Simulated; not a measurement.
Task: The dubnium ion Db+, configuration [Rn] 5f14 6d3 7p1 (not the ground configuration). All-electron calculation, Dirac Kohn-Sham, PBEsol, spin-unpolarised, spherical densities, point nucleus; open shells are shared between the two j in proportion to 2j + 1. Program: a radial shooting solver on a logarithmic mesh with Libxc functionals.

Spin-orbit splittings of the eigenvalues, e(l+1/2) - e(l-1/2), with zeta = 2 splitting/(2l+1) and mean radii in bohr:

shell  occ.  splitting (eV)  zeta (eV)  <r> j=l-1/2  <r> j=l+1/2
2p        6            7590       5060      0.03590      0.04810
3p        6               ?          ?       0.1111       0.1329
3d       10           331.7      132.7       0.1136       0.1198
4p        6           501.7      334.5       0.2531       0.2938
4d       10           85.85      34.34       0.2862       0.2975
4f       14           24.52      7.005       0.2782       0.2835
5p        6           135.9      90.61       0.5281       0.6120
5d       10           19.72      7.888       0.6599       0.6873
5f       14           3.333     0.9523       0.8887       0.9153
6p        6           22.79      15.20        1.219        1.486
6d        3           1.342     0.5367        2.202        2.365
7p        1           2.066      1.377        3.557        4.289

Estimate the 3p splitting.

Result: 1809 eV (zeta = 1206 eV).

The run behind this took 0.24 s of wall time on one thread (processor not recorded).
